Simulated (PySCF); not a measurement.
Two structures of CH₈AlNO, closed shell, reached by relaxing down either side of one saddle point (PBE0-D4/def2-TZVP). Energies are electronic, without zero-point energy. PySCF 2.14 with density fitting (its default auxiliary sets; JK sets also for MP2 and CCSD(T)); basis: def2-TZVPP and def2-QZVPP; cores frozen in the correlated methods. Extrapolation: Hartree–Fock as exp(−7.88 √X), correlation as X^−2.97. First:

Al1  (0.375, -0.051, -0.435)
N2  (1.837, 0.357, 0.470)
C3  (-0.880, -1.400, 0.193)
O4  (0.201, 0.774, -1.915)
H5  (-0.632, 1.920, 1.127)
H6  (-1.326, 1.886, 0.847)
H7  (2.112, -0.064, 1.341)
H8  (2.535, 1.012, 0.159)
H9  (-0.780, -1.573, 1.268)
H10  (-0.715, -2.360, -0.307)
H11  (-1.917, -1.114, -0.002)
H12  (-0.534, 0.639, -2.508)
(Å)

Second:

```xyz
12
angstrom
Al -0.5083 0.3798 -0.3304
N 1.2020 0.8393 0.6969
C -0.9128 -1.4687 0.2079
O 0.3284 0.6394 -1.8350
H 1.1104 1.6534 1.2938
H -1.5211 1.5375 0.1335
H 1.5868 0.0784 1.2448
H 1.8484 1.0602 -0.0573
H -1.1511 -1.5459 1.2752
H -0.0879 -2.1596 0.0010
H -1.7853 -1.8571 -0.3285
H -0.1097 0.7350 -2.6767
```

(1) Which bonds change from the first to the second?

(2) Give the saddle point's structure and its height above each. (An estimate is asked for; the value comes from the calculation.)

No T1 diagnostic of these runs exceeds 0.012.

Answers

(1) CH₆AlNO ([CH3][Al]([NH2])[OH]) + H₂ → CH₅AlO ([CH3][AlH][OH]) + NH₃ (still joined by a long Al–N bond); bonds formed: Al1–H6, N2–H5; bonds broken: H5–H6; bonds weakened to dative contacts: Al1–N2.

(2) Computed: 22.79 kcal/mol above the first and 30.83 kcal/mol above the second (CCSD(T) at an estimated basis limit (MP2 extrapolated from triple and quadruple zeta, plus CCSD(T) − MP2 in triple zeta)).
```
atom    x (Å)    y (Å)    z (Å)
 Al1  -0.0834   0.2054  -0.3354
  N2   1.5104   0.6410   0.5836
  C3  -1.0502  -1.3932   0.2106
  O4   0.0390   0.7998  -1.9301
  H5   0.4060   1.3983   0.9246
  H6  -0.5821   1.5845   0.7509
  H7   1.9212   0.0641   1.3039
  H8   2.2298   1.1737   0.1131
  H9  -1.1041  -1.4821   1.2998
 H10  -0.5625  -2.2972  -0.1687
 H11  -2.0780  -1.4009  -0.1648
 H12  -0.6459   0.7066  -2.5876
```

Labels in which every atom is bracketed show which atoms are joined, not bond orders.

For scale, one of the runs: CCSD(T)/def2-TZVPP, 247 basis functions, launched by `OMP_NUM_THREADS=4 python run.py`. The run took 18 min on 4 CPU threads of an Arm Neoverse V1 (shared host), with 4.9 GiB of host memory at its peak.
